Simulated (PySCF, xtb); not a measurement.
CF3O2S, charge -1, multiplicity 1. Atoms are numbered in the order given.

```xyz
7

O      1.4963    -0.2811     1.2735
S      1.0774     0.4394     0.0000
O      1.4963    -0.2811    -1.2735
C     -0.8381    -0.0012     0.0000
F     -1.0838    -1.3229     0.0000
F     -1.4665     0.5211    -1.0860
F     -1.4665     0.5211     1.0860
```
Charge -1, spin multiplicity 1.

Geometry optimised at B3LYP-D3(BJ)/def2-SVPD. The multiplicity is an assumed one; no other spin state was optimised. The isomer is the one that the SMILES or the coordinates give; other isomers of the formula were not compared.

Computed with C-PCM-PBE0/def2-SVPD (PySCF).

The values are the electrostatic part of the solvation free energy, E(continuum) − E(gas) at the gas-phase geometry, in a cavity of scaled van der Waals radii (PySCF's table); cavitation and dispersion terms are not included. In vacuum the orbital gap is 6.09 eV.

| solvent | ε | ΔG(elec) (kcal/mol) | gap (eV) |
|---|---|---|---|
| water | 78.36 | -56.6 | 6.60 |
| chloroform | 4.71 | -45.0 | 6.53 |
| diethylether | 4.24 | [?] | [?] |

Task: Some entries are withheld; supply them. (An estimate is asked for; the answer gives what the named calculation found.)

Result: 
- diethylether, ΔG(elec) (kcal/mol): -43.6
- diethylether, gap (eV): 6.52

For comparison, GFN2-xTB/ALPB(water) (xtb, at the GFN2-xTB geometry, all terms of that model) gives -59.9 kcal/mol.
